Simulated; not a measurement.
Input for the program:
Input:
```yaml
crystal:
  periodic: [false, false, false]
  atoms:
    - {symbol: O, position_ang: [1.13393356, -0.59547373, 0.06006873]}
    - {symbol: C, position_ang: [-0.17204899, 0.04624794, -0.01054587]}
    - {symbol: O, position_ang: [-0.11749047, 1.27346465, 0.03311655]}
    - {symbol: O, position_ang: [-1.10808714, -0.72896887, -0.10125746]}
    - {symbol: H, position_ang: [1.76544629, 0.13033604, 0.12785263]}
basis:
  gaussian:
    orbitals: 3-21G.json
total_charge: -1
magnetization: {spin_polarized: false}
correlation: {method: mp2}
```
The basis file holds 3-21G in the JSON format of the Basis Set Exchange.

**Question.** What does this run give for the MP2 correlation energy, total energy, number of basis functions?

**Answer.** 
```
Property                          Value
-------------------------  ------------
MP2 correlation energy       -0.4354 Eh
total energy               -262.0244 Eh
number of basis functions            38
```

The four 1s core orbitals are not correlated. 3-21G is small and has no diffuse or polarization functions, so both energies are far from the basis-set limit.
